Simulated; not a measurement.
Species: the chromium ion Cr+. Configuration: [Ar] 3d5.

Method: non-relativistic Kohn-Sham, LDA (Slater exchange, Perdew-Wang correlation), spin-polarised, spherical densities, point nucleus; open shells are filled with parallel spins first; computed with a radial shooting solver on a logarithmic mesh with Libxc functionals.

Energy parts (eV):
| part | energy |
|---|---|
| total | -28352.479 |
| kinetic | 28315.941 |
| electron-nucleus | -67289.977 |
| Hartree | 11881.907 |
| exchange-correlation | -1260.350 |

Orbitals (lengths in bohr, moments of r in powers of bohr; r(90%) holds 90 % of the orbital's charge):
\begin{tabular}{lrrr}
orbital & occ. & eigenvalue (eV) & r(90%) \\ \hline
1s up & 1 & -5825.948 & 0.115 \\
1s down & 1 & -5825.953 & 0.115 \\
2s up & 1 & -662.6535 & 0.461 \\
2s down & 1 & -660.8410 & 0.460 \\
2p up & 3 & -564.8660 & 0.429 \\
2p down & 3 & -563.4797 & 0.428 \\
3s up & 1 & -80.1870 & 1.37 \\
3s down & 1 & -75.8690 & 1.38 \\
3p up & 3 & -53.1386 & 1.51 \\
3p down & 3 & -48.8958 & 1.52 \\
3d up & 5 & -11.1836 & 2.44 \\
3d down & 0 & -7.4620 & 2.86 \\
4s up & 0 & -10.4481 & 4.44 \\
4s down & 0 & -8.7128 & 4.84 \\
4p up & 0 & -6.2903 & 5.63 \\
4p down & 0 & -5.1645 & 6.35 \\
\end{tabular}

The highest occupied level is 3d up at -11.184 eV. The spin density at the nucleus is -0.901 e/bohr^3 (1s -0.039, 2s -1.344, 3s 0.482), a Fermi contact field of -47.2 T. Virial ratio -V/T = 2.00129. For comparison, the ionisation energy in NIST's Atomic Spectra Database is 16.486 eV (measured). In exact Kohn-Sham theory the highest level is minus the ionisation energy, but local and semilocal functionals leave it too shallow, through self-interaction and a potential that decays too fast; potentials with the right tail come closer. Spin moment in Bohr magnetons: 5.

The run behind this needed 0.13 s (wall time) on one thread (processor not recorded).
